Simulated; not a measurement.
Values are calculated unless marked as measured or tabulated.
Ts, 117 electrons, occupied as [Rn] 5f14 6d10 7s1 7p6 (a chosen configuration; the ground configuration is not known). Level of theory: Dirac Kohn-Sham, BLYP, spin-unpolarised, spherical densities, point nucleus (a radial shooting solver on a logarithmic mesh with Libxc functionals).

Unscreened Slater integrals over Kohn-Sham orbitals (eV). Large and small components are both included.

integral           value
F0(7p3/2,7p3/2)   8.0149
F2(7p3/2,7p3/2)   4.3025
F0(7p3/2,7p1/2)   9.1749
G2(7p3/2,7p1/2)   3.7993
F0(7p3/2,7s1/2)   9.5386
G1(7p3/2,7s1/2)   3.6187
F0(7p3/2,6d5/2)   9.9485
F2(7p3/2,6d5/2)   3.1811
G1(7p3/2,6d5/2)   1.1384
G3(7p3/2,6d5/2)  0.97194
F0(7p1/2,7p1/2)   11.328
F0(7p1/2,7s1/2)   12.154
G1(7p1/2,7s1/2)   8.1704
F0(7p1/2,6d5/2)   13.213
G3(7p1/2,6d5/2)   3.1001
F0(7s1/2,7s1/2)   13.243
F0(7s1/2,6d5/2)   14.782
G2(7s1/2,6d5/2)   5.2819
F0(6d5/2,6d5/2)   17.654
F2(6d5/2,6d5/2)   9.5151
F4(6d5/2,6d5/2)   6.4638

Cost: the run behind this needed 0.42 s of wall time on one thread (processor not recorded).
